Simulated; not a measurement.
All-electron atom: Po63+ in [Ar] 3d3.

Method: non-relativistic Kohn-Sham, LB94 model potential, spin-polarised, spherical densities, point nucleus; open shells are filled with parallel spins first (spin-orbit coupling, left out, can overturn this in heavy ions); relativity is left out, which matters for an element this heavy; computed with a radial shooting solver on a logarithmic mesh with Libxc functionals.

Energy parts (hartree):
part                   energy
kinetic            16581.4487
electron-nucleus  -34916.1581
Hartree             1967.4959
(The LB94 potential has no energy functional, so no total or exchange-correlation energy is given.)

Orbitals (lengths in bohr, moments of r in powers of bohr; <r^-3> diverges for s and p1/2):
orbital  occ.  eigenvalue (hartree)      <r>  <r^-3>
1s up       1             -3231.250  0.01800       -
1s down     1             -3231.277  0.01800       -
2s up       1             -685.6227  0.07504       -
2s down     1             -685.5303  0.07498       -
2p up       3             -668.5615  0.06333   21500
2p down     3             -668.5631  0.06329   21520
3s up       1             -271.9110   0.1795       -
3s down     1             -271.1257   0.1797       -
3p up       3             -264.7497   0.1694    5416
3p down     3             -263.9043   0.1696    5395
3d up       3             -252.9285   0.1456   989.7
3d down     0             -252.1147   0.1456   992.3

The highest occupied level is 3d up at -6882.5 eV. The density falls to 0.001 e/bohr^3 at r = 0.54 bohr. The electron density at the nucleus is 4.255e+05 e/bohr^3. Summed over all electrons, <r^2> = 0.3881 bohr^2, which gives a Langevin (diamagnetic) susceptibility term of -0.307 x 10^-6 cm^3/mol. The spin density at the nucleus is 1.76 e/bohr^3 (1s 2.84, 2s -28.82, 3s 27.74). Spin moment in Bohr magnetons: 3. For comparison, the ionisation energy in NIST's Atomic Spectra Database is 7015 eV (theoretical). In exact Kohn-Sham theory the highest level is minus the ionisation energy; the functional's error, spin-orbit coupling or QED terms that a run lacks, the filling of open shells and the uncertainty of a tabulated value can all part the two.

Time and hardware: the calculation behind this took 0.07 s on one thread (processor not recorded).
